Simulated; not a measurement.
Gas-phase electronic energies from the program, PBE0-D4/def2-TZVP geometries. CCSD(T)/CBS is the MP2 limit (def2-TZVPP, def2-QZVPP) plus CCSD(T) − MP2 in def2-TZVPP, frozen cores. This one scheme is used for every species. Functionals use def2-TZVPP. HSE06 is defined as in plane-wave codes. Each species was taken in one conformer, which may not be the lowest.

Consider the formal hydrolysis of the Al–C bond: `[CH3][Al]([Cl])[O][SiH3]` + H₂O → `[OH][Al]([Cl])[O][SiH3]` + CH₄.

`[CH3][Al]([Cl])[O][SiH3]`:

Z-matrix (Å, degrees):
```
C
Al 1 1.929
H 1 1.094 2 110.7
H 1 1.092 2 111.8 3 121.0
H 1 1.094 2 110.6 3 -118.1
Cl 2 2.098 1 120.7 3 58.0
O 2 1.678 1 122.4 3 -122.1
Si 7 1.628 2 159.6 1 -178.8
H 8 1.487 7 109.4 2 143.5
H 8 1.487 7 109.8 2 -97.0
H 8 1.487 7 110.9 2 23.4
```

H₂O:

Z-matrix (Å, degrees):
```
O
H 1 0.960
H 1 0.960 2 105.1
```

`[OH][Al]([Cl])[O][SiH3]`:

Cartesian coordinates in Å:
```
O -1.393 1.142 -2.174
Al -0.955 1.029 -0.556
Cl -1.792 2.392 0.768
O 0.115 -0.129 -0.003
Si 1.050 -1.033 0.978
H -1.052 0.552 -2.844
H 1.361 -2.322 0.307
H 2.320 -0.319 1.268
H 0.345 -1.312 2.257
```

CH₄:

Z-matrix (Å, degrees):
```
C
H 1 1.090
H 1 1.090 2 109.5
H 1 1.090 2 109.5 3 -120.0
H 1 1.090 2 109.5 3 120.0
```

**Question.** Is it downhill or uphill in electronic energy at CCSD(T)/CBS, and by how much? (Estimate.)

**Answer.** The calculation gave: Downhill: ΔE = -128.2 kJ/mol.

**Question.** What do these levels give: CAM-B3LYP-D4, PBE-QIDH, revPBE, HSE06, BHLYP, MP2/def2-TZVPP? (Estimate.)

**Answer.** The program gave: CAM-B3LYP-D4 -135.4, PBE-QIDH -129.1, revPBE -121.7, HSE06 -123.4, BHLYP -139.3, MP2/def2-TZVPP -133.8 kJ/mol.

Largest T1 diagnostic among the species: 0.011.

In def2-TZVPP, CCSD(T) changes the Hartree–Fock value by +13.9 kJ/mol (the triples alone add +1.9 kJ/mol) and MP2 changes it by +11.5 kJ/mol. Leaving LDA and LC-ωPBE aside and taking each functional with its dispersion term where it has one, the values, not all of them listed here, spread over 17.0 kJ/mol, from BHLYP-D4 to revPBE-D4.

Wall-clock times of runs on species here (3 to 11 atoms): revPBE-D4/def2-TZVPP single point (4 runs), 0.2 to 2.7 s each on 2 to 4 threads; PBE0-D4/def2-TZVPP single point (4 runs), 0.2 to 4.2 s each on 2 to 4 threads; CAM-B3LYP-D4/def2-TZVPP single point (4 runs), 0.25 to 5.5 s each on 2 to 4 threads; CCSD(T)/def2-QZVPP single point (2 runs), 1.4 to 4.8 s each on 2 threads; MP2/def2-QZVPP single point (2 runs), 16 to 23 s each on 4 threads; PBE0-D4/def2-TZVP vibrational analysis (4 runs), 0.8 s to 3.7 min each on 2 to 4 threads. The processor was Arm Neoverse V1 (where recorded). Some hosts were shared with other jobs. The program was a development build.
